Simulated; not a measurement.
Reaction (substitution at a C–Si bond): `OC([SiH3])[SiH2]Cl` + CH₃SH → `CSC(O)[SiH3]` + `[SiH3]Cl`

Isolated molecules relaxed with PBE0-D4/def2-TZVP; ΔE leaves out vibrations. CCSD(T)/CBS is the MP2 limit (def2-TZVPP, def2-QZVPP) plus CCSD(T) − MP2 in def2-TZVPP, frozen cores. This one scheme is used for every species. Functionals use def2-TZVPP. B3LYP here is the variant with VWN-RPA as its local correlation; programs differ in this. Each species was taken in one conformer, which may not be the lowest.

`OC([SiH3])[SiH2]Cl`:

Cartesian coordinates in Å:
```
O -1.595 -0.139 0.723
C -0.455 0.378 0.039
Si 0.886 0.712 1.330
Si 0.129 -0.795 -1.307
Cl -1.555 -1.291 -2.401
H -2.246 -0.415 0.068
H -0.678 1.347 -0.439
H 0.399 1.695 2.330
H 1.268 -0.551 2.010
H 2.071 1.267 0.621
H 1.104 -0.150 -2.219
H 0.672 -2.057 -0.755
```

CH₃SH:

Z-matrix (Å, degrees):
```
C
S 1 1.806
H 1 1.089 2 111.5
H 1 1.089 2 111.5 3 -123.8
H 1 1.090 2 106.2 3 118.1
H 2 1.342 1 97.1 3 61.9
```

`CSC(O)[SiH3]`:

```xyz
13

C     1.398   -0.309    1.902
S    -0.163    0.365    1.311
C    -0.053   -0.029   -0.424
O     0.927    0.792   -1.049
Si   -1.785    0.212   -1.178
H     2.232    0.158    1.379
H     1.430   -1.393    1.777
H     1.465   -0.072    2.964
H     0.229   -1.089   -0.504
H     0.978    0.546   -1.978
H    -1.615    0.220   -2.658
H    -2.362    1.508   -0.744
H    -2.682   -0.909   -0.797
```

`[SiH3]Cl`:

Z-matrix (Å, degrees):
```
Si
Cl 1 2.054
H 1 1.481 2 108.5
H 1 1.481 2 108.5 3 -120.0
H 1 1.481 2 108.5 3 120.0
```

| level | ΔE (kJ/mol) | difference from CCSD(T)/CBS |
| --- | --- | --- |
| PBE-D4 | 32.7 | -0.6 |
| r2SCAN-D4 | 33.5 | 0.2 |
| PBE0-D4 | 34.8 | 1.5 |
| B3LYP-D4 | 34.4 | 1.1 |
| ωB97X-V | 33.4 | 0.1 |
| ωB97M-V | 35.8 | 2.5 |
| B2PLYP | 32.5 | -0.8 |
| PBE | 31.9 | -1.4 |
| r2SCAN | 33.3 | 0.0 |
| PBE0 | 34.0 | 0.7 |
| B3LYP | 33.1 | -0.2 |
| HF/def2-TZVPP | 33.3 | 0.0 |
| MP2/def2-TZVPP | 31.8 | -1.5 |
| SCS-MP2/def2-TZVPP | 31.1 | -2.2 |
| CCSD/def2-TZVPP | 35.7 | 2.4 |
| CCSD(T)/def2-TZVPP | 34.4 | 1.1 |
| HF/def2-QZVPP | 33.0 | -0.3 |
| MP2/def2-QZVPP | 31.0 | -2.3 |
| SCS-MP2/def2-QZVPP | 30.5 | -2.8 |
| HF/CBS(def2) | 33.0 | -0.3 |
| MP2/CBS(def2) | 30.7 | -2.6 |
| CCSD/CBS(def2) | 34.7 | 1.4 |
| CCSD(T)/CBS | 33.3 | 0 |

Largest T1 diagnostic among the species: 0.012.

CCSD(T)/CBS has its own doubt, a few kJ/mol and more with outer-core shells, so smaller differences from it don't rank the levels.

Wall times of runs on species here (5 to 13 atoms): PBE-D4/def2-TZVPP single point (4 runs), 0.4 to 3.4 s each; B3LYP-D4/def2-TZVPP single point (4 runs), 0.5 to 7.5 s each; r2SCAN-D4/def2-TZVPP single point (4 runs), 0.65 to 7 s each; PBE0-D4/def2-TZVP vibrational analysis (3 runs), 7.5 s to 3.6 min each; PBE0-D4/def2-TZVP relaxation (4 runs), 2.7 to 43 s each; CCSD(T)/def2-TZVPP single point (4 runs), 1.4 s to 4.3 min each. They ran on 2 to 4 threads of Arm Neoverse V2 or Intel Xeon 6975P-C (where recorded). Some hosts were shared, so the times are rough. The program was a development build.
